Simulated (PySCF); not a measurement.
Isomers of C5H8NOP.

All values: PBE0/pcSseg-1 (PySCF) at GFN2-xTB geometries, gas phase, one conformer each.

**Question.** Rank by HOMO–LUMO gap, highest first.
A. `[CH3:1][P:2]([NH2:3])[c:4]1[cH:5][cH:6][o:7][cH:8]1` with C1–P2–N3–H -71° and 171°, C1–P2–C4–C5 -69°
B. `[CH2:1]=[C:2]([CH3:3])[P@@H:4](=[O:5])[CH2:6][C:7]#[N:8]` with C1–C2–P4–O5 -15°, C2–P4–C6–C7 61°
C. `[CH3:1][C:2](=[O:3])[P:4]([CH3:5])[CH2:6][C:7]#[N:8]` with C1–C2–P4–C5 153°, C2–P4–C6–C7 43°
D. `CN(C)c1cocp1`

**Answer.** B (7.30 eV), A (6.15 eV), C (5.84 eV), D (5.09 eV).

**Question.** Rank by HOMO energy, highest first.
A. `CN(C)c1cocp1`
B. `[CH3:1][P:2]([NH2:3])[c:4]1[cH:5][cH:6][o:7][cH:8]1` with C1–P2–N3–H -71° and 171°, C1–P2–C4–C5 -69°
C. `[CH2:1]=[C:2]([CH3:3])[P@@H:4](=[O:5])[CH2:6][C:7]#[N:8]` with C1–C2–P4–O5 -15°, C2–P4–C6–C7 61°
D. `[CH3:1][C:2](=[O:3])[P:4]([CH3:5])[CH2:6][C:7]#[N:8]` with C1–C2–P4–C5 153°, C2–P4–C6–C7 43°
E. `[CH3:1][O:2][c:3]1[nH:4][c:5]([CH3:6])[cH:7][p:8]1` with C1–O2–C3–N4 180°

**Answer.** E (-5.61 eV), A (-5.76 eV), B (-5.98 eV), D (-7.05 eV), C (-8.27 eV).

**Question.** Rank by the lowest Hirshfeld charge on any atom, lowest value first.
A. `[CH2:1]=[C:2]([CH3:3])[P@@H:4](=[O:5])[CH2:6][C:7]#[N:8]` with C1–C2–P4–O5 -15°, C2–P4–C6–C7 61°
B. `[CH3:1][P:2]([NH2:3])[c:4]1[cH:5][cH:6][o:7][cH:8]1` with C1–P2–N3–H -71° and 171°, C1–P2–C4–C5 -69°
C. `[CH3:1][O:2][c:3]1[nH:4][c:5]([CH3:6])[cH:7][p:8]1` with C1–O2–C3–N4 180°
D. `[CH3:1][C:2](=[O:3])[P:4]([CH3:5])[CH2:6][C:7]#[N:8]` with C1–C2–P4–C5 153°, C2–P4–C6–C7 43°
E. `CN(C)C1=COC=P1`

**Answer.** A (-0.388 e), B (-0.269 e), D (-0.219 e), C (-0.160 e), E (-0.069 e).

All values together:

| SMILES | μ (D) | HOMO (eV) | LUMO (eV) | lowest IAO charge (e) | highest IAO charge (e) | lowest Hirshfeld charge (e) | highest Hirshfeld charge (e) |
| --- | --- | --- | --- | --- | --- | --- | --- |
| COc1[nH]c(C)cp1 | 2.63 | -5.61 | 0.48 | -0.433 (C) | +0.289 (H) | -0.160 (C) | +0.153 (H) |
| CP(N)c1ccoc1 | 1.18 | -5.98 | 0.17 | -0.781 (N) | +0.632 (P) | -0.269 (N) | +0.171 (P) |
| CN(C)c1cocp1 | 2.00 | -5.76 | -0.67 | -0.306 (C) | +0.220 (P) | -0.069 (N/C) | +0.055 (H) |
| C=C(C)[P@@H](=O)CC#N | 1.69 | -8.27 | -0.97 | -0.911 (O) | +1.424 (P) | -0.388 (O) | +0.425 (P) |
| CC(=O)P(C)CC#N | 3.92 | -7.05 | -1.21 | -0.609 (C) | +0.466 (P) | -0.219 (N) | +0.161 (P) |

Conformers: `[CH3:1][O:2][c:3]1[nH:4][c:5]([CH3:6])[cH:7][p:8]1` with C1–O2–C3–N4 180°; `[CH3:1][P:2]([NH2:3])[c:4]1[cH:5][cH:6][o:7][cH:8]1` with C1–P2–N3–H -71° and 171°, C1–P2–C4–C5 -69°; `[CH2:1]=[C:2]([CH3:3])[P@@H:4](=[O:5])[CH2:6][C:7]#[N:8]` with C1–C2–P4–O5 -15°, C2–P4–C6–C7 61°; `[CH3:1][C:2](=[O:3])[P:4]([CH3:5])[CH2:6][C:7]#[N:8]` with C1–C2–P4–C5 153°, C2–P4–C6–C7 43°.

Run times: 5 timed runs behind this (PBE0/pcSseg-1 NMR shielding; inputs of 16 atoms) took 26 to 88 s of wall time each (median 75 s), on one thread of Arm Neoverse V2 (where recorded). Some hosts were shared, so the times are rough.
